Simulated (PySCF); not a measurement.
Zn(Br)(SiH3) (BrH₃SiZn), SMILES [SiH3][Zn][Br]. Heavy atoms are numbered as in [Zn:1]([Br:2])[SiH3:3]. Hydrogens are named by the atom that carries them.

The structure is a stationary point at PBE-D3(BJ)/def2-SVP. The structure was generated by enumeration; whether it is a known compound was not checked.

Level of theory: B3LYP/def2-TZVPD (PySCF).

Mulliken values depend strongly on the basis, most of all with diffuse functions as here. ESP charges are fitted to the potential on shells at 1.4 to 2.0 van der Waals radii. Atomic charges (e), one atom of each kind:

| atom | Mulliken | meta-Löwdin | ESP fit | IAO |
|---|---|---|---|---|
| Zn1 | 0.00 | 0.99 | ? | 1.09 |
| Br2 | -0.16 | -0.66 | ? | -0.71 |
| Si3 (SiH3) | 0.50 | -0.11 | ? | -0.08 |
| H on Si3 | -0.11 | -0.07 | ? | -0.10 |

### Question
Complete the blanks. (The exact figures need the calculation; the answer reports its results.)

### Answer

- Zn1, ESP fit: 0.44
- Br2, ESP fit: -0.33
- Si3 (SiH3), ESP fit: -0.02
- H on Si3, ESP fit: -0.03
